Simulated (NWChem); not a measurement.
```csv
,SMILES,formula,geometry optimised at
A,[F][Mo](=[O])(=[NH])[F],MoNHOF2,PBE0/def2-SVP
B,C=CO[SiH2]Cl,C2H5ClOSi,PBE-D3(BJ)/def2-SVP
C,[F][Zr]([F])([F])[Cl],ZrClF3,PBE0/def2-SVP
D,[OH][GeH3],GeH4O,PBE0/def2-SVP
```

### Question
Rank by dipole moment, lowest first, as NWChem gives it at r2SCAN/def2-SVP; def2 core potentials past Kr. Flexible species stand in one conformer each, which need not be the lowest.

### Answer
C (0.28 D), B (0.87 D), D (1.45 D), A (1.73 D)
